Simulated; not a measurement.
Values are calculated unless marked as measured or tabulated.
Correlation energies from several functionals, in hartree. Species: Rn3+ [Hg] 6p3; Hg [Hg]; K+ [Ar]. Code: a radial shooting solver on a logarithmic mesh with Libxc functionals. Model: non-relativistic Kohn-Sham, PBE, spin-polarised, spherical densities, point nucleus. Every spin shell is full or empty, so the densities are truly spherical. Functionals are evaluated on that one density, not self-consistently.

| functional | Rn3+ | Hg | K+ |
|---|---|---|---|
| PW92 | -8.8252 | -8.3220 | -1.4710 |
| PZ | -8.8319 | -8.3288 | -1.4685 |
| Wigner | -4.4466 | -4.3261 | -0.93957 |
| PBEsol | -5.8126 | -5.4878 | -0.83994 |
| P86 | -5.8388 | -5.5101 | -0.82279 |
| AM05 | -8.3304 | -7.8407 | -1.3380 |
| OP (B88) | -4.4639 | -4.2556 | -0.74901 |
| B95 | -6.4842 | -6.0735 | -0.84976 |

Timing: 3 timed runs behind this needed 0.1 to 0.22 s of wall time each, on one thread (processor not recorded).
